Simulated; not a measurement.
Geometry (Å), basis def2-TZVP:
```xyz
6

Si    -1.02910     0.09599     0.19603
P      1.16264    -0.17499    -0.28686
H     -1.82510    -0.83302    -0.63823
H     -1.45805     1.48794    -0.08775
H     -1.28855    -0.19745     1.62733
H      1.53942     0.82352     0.65713
```

Output of a run of the program:

```
WARN dft: RAYON_NUM_THREADS=1 ignored (pool sized by the plan → 1); use --threads N
Functional definition: PBE
integrals: 0.03 GiB planned
698 factors; their error is unknown
mean field: 0.27 GiB planned
mean field evaluation 1: about -17221.0595 eV, gradient 1.2e1 eV
mean field evaluation 2: about -17221.5488 eV, gradient 9.8e0 eV
mean field evaluation 4: about -17222.2852 eV, gradient 7.9e-1 eV
mean field evaluation 8: about -17222.2797 eV, gradient 9.0e-2 eV
mean field evaluation 16: about -17222.2798 eV, gradient 1.5e-5 eV
mean field -17222.27978676 eV, -632.9071084827 hartree, gradient 1.5e-5 eV, S^2 0.754891; 0 other end points of the search recorded, 0 dependent functions left out
the calculation of the forces begins
reference -17222.27982459 eV, -632.9071098731 hartree; 17, 16 occupied and 81, 82 virtual orbitals, 698 factors
relax step   1: F+E_penalty+E_count = -17222.27978676 eV  Δ(F+E_penalty+E_count) = +0.000e0 eV  max|allowed force component| = 2.650e-1 eV/Å  Δτ_max = 0.0000 Å  (29 SCF iters, accepted)
these checks for a lower state are left out or cut short: starts, cluster_reference, orbital_swaps, neighbouring_geometries, increment
integrals: 0.03 GiB planned
698 factors; their error is unknown
mean field: 0.27 GiB planned
mean field -17222.28619644 eV, -632.9073440344 hartree, gradient 1.5e-5 eV, S^2 0.754896; 0 other end points of the search recorded, 0 dependent functions left out
the calculation of the forces begins
reference -17222.28623429 eV, -632.9073454252 hartree; 17, 16 occupied and 81, 82 virtual orbitals, 698 factors
relax step   2: F+E_penalty+E_count = -17222.28619644 eV  Δ(F+E_penalty+E_count) = -6.410e-3 eV  max|allowed force component| = 7.374e-2 eV/Å  Δτ_max = 0.0157 Å  (30 SCF iters, accepted)
these checks for a lower state are left out or cut short: starts, cluster_reference, orbital_swaps, neighbouring_geometries, increment
integrals: 0.03 GiB planned
698 factors; their error is unknown
mean field: 0.27 GiB planned
mean field evaluation 32: about -17222.2871 eV, gradient 1.6e-5 eV
mean field -17222.28706470 eV, -632.9073759423 hartree, gradient 1.6e-5 eV, S^2 0.754901; 0 other end points of the search recorded, 0 dependent functions left out
the calculation of the forces begins
reference -17222.28710256 eV, -632.9073773336 hartree; 17, 16 occupied and 81, 82 virtual orbitals, 698 factors
relax step   3: F+E_penalty+E_count = -17222.28706470 eV  Δ(F+E_penalty+E_count) = -8.683e-4 eV  max|allowed force component| = 2.501e-2 eV/Å  Δτ_max = 0.0177 Å  (29 SCF iters, accepted)
these checks for a lower state are left out or cut short: starts, cluster_reference, orbital_swaps, neighbouring_geometries, increment
integrals: 0.03 GiB planned
698 factors; their error is unknown
mean field: 0.27 GiB planned
mean field -17222.28726392 eV, -632.9073832635 hartree, gradient 1.6e-5 eV, S^2 0.754899; 0 other end points of the search recorded, 0 dependent functions left out
the calculation of the forces begins
reference -17222.28730178 eV, -632.9073846547 hartree; 17, 16 occupied and 81, 82 virtual orbitals, 698 factors
relax step   4: F+E_penalty+E_count = -17222.28726392 eV  Δ(F+E_penalty+E_count) = -1.992e-4 eV  max|allowed force component| = 2.909e-3 eV/Å  Δτ_max = 0.0065 Å  (24 SCF iters, accepted)
integrals: 0.03 GiB planned
698 factors; their error is unknown
mean field: 0.27 GiB planned
mean field -17222.28726392 eV, -632.9073832635 hartree, gradient 1.6e-5 eV, S^2 0.754899; 1 other end points of the search recorded, 0 dependent functions left out
the calculation of the forces begins
reference -17222.28730178 eV, -632.9073846547 hartree; 17, 16 occupied and 81, 82 virtual orbitals, 698 factors
Total energy: -17222.28730178 eV, -632.9073846547 hartree
Atom 0 at    -1.021154     0.093348     0.192651 Å, force     0.002077    -0.000927    -0.001117 eV/Å
Atom 1 at     1.170035    -0.181257    -0.293752 Å, force    -0.002909     0.000024     0.000311 eV/Å
Atom 2 at    -1.834991    -0.840131    -0.644241 Å, force     0.000318     0.000858     0.000812 eV/Å
Atom 3 at    -1.456879     1.499502    -0.089292 Å, force     0.000363    -0.000604     0.000137 eV/Å
Atom 4 at    -1.286101    -0.198620     1.638740 Å, force     0.000286     0.000158    -0.000639 eV/Å
Atom 5 at     1.530369     0.829140     0.663545 Å, force    -0.000135     0.000491     0.000496 eV/Å
Dipole moment:    -0.045238     0.074569     0.077749 e Å
```

Problem. Write an input that produces this run.

Solution. One answer among several that fit: 
Input:
```yaml
crystal:
  periodic: [false, false, false]
  atoms:
    - {symbol: Si, position_ang: [-1.02909718, 0.09598792, 0.19603010]}
    - {symbol: P, position_ang: [1.16264179, -0.17498748, -0.28686021]}
    - {symbol: H, position_ang: [-1.82509624, -0.83302336, -0.63823404]}
    - {symbol: H, position_ang: [-1.45804519, 1.48794000, -0.08774552]}
    - {symbol: H, position_ang: [-1.28854722, -0.19745417, 1.62733475]}
    - {symbol: H, position_ang: [1.53942232, 0.82351881, 0.65712658]}
basis:
  gaussian:
    orbitals: def2-TZVP
hamiltonian:
  xc: {name: PBE}
magnetization: {spin_polarized: true, initial_magnetization: 1}
relax: {f_tol: 0.003, max_steps: 100}
```
